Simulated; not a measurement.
The radon ion Rn10+, configuration [Xe] 4f14 5d8. Calculated with a radial shooting solver on a logarithmic mesh with Libxc functionals: Dirac Kohn-Sham, relativistic LDA (MacDonald-Vosko exchange, VWN5 correlation), spin-unpolarised, spherical densities, finite nucleus; open shells fill j = l - 1/2 first; Fermi nuclear charge, rms radius 5.6915 fm. Some entries of the table are withheld. Estimate them.

orbital,occ.,eigenvalue (hartree),<1/r> (bohr^-1)
1s1/2,2,-3593.058,108.6
2s1/2,2,-659.0838,27.10
2p1/2,2,-635.0781,27.06
2p3/2,4,-535.4785,21.02
3s1/2,2,-165.9823,9.926
3p1/2,2,-154.9513,(1)
3p3/2,4,-132.3936,(2)
3d3/2,4,-114.2850,8.162
3d5/2,6,-109.5306,7.818
4s1/2,2,-43.79663,4.242
4p1/2,2,(3),4.137
4p3/2,4,(4),3.584
4d3/2,4,-25.23781,3.400
4d5/2,6,-24.16992,3.280
4f5/2,6,(5),2.982
4f7/2,8,(6),2.937
5s1/2,2,-12.79171,1.843
5p1/2,2,(7),1.736
5p3/2,4,(8),1.541
5d3/2,4,-7.04093,1.333
5d5/2,4,-6.85129,1.293

Answer. 
(1) 3p1/2 <1/r> (bohr^-1): 9.843
(2) 3p3/2 <1/r> (bohr^-1): 8.252
(3) 4p1/2 eigenvalue (hartree): -38.90646
(4) 4p3/2 eigenvalue (hartree): -33.21581
(5) 4f5/2 eigenvalue (hartree): -13.70183
(6) 4f7/2 eigenvalue (hartree): -13.44162
(7) 5p1/2 eigenvalue (hartree): -10.98190
(8) 5p3/2 eigenvalue (hartree): -9.72720

The calculation behind this took 0.16 s of wall time on one thread (processor not recorded).
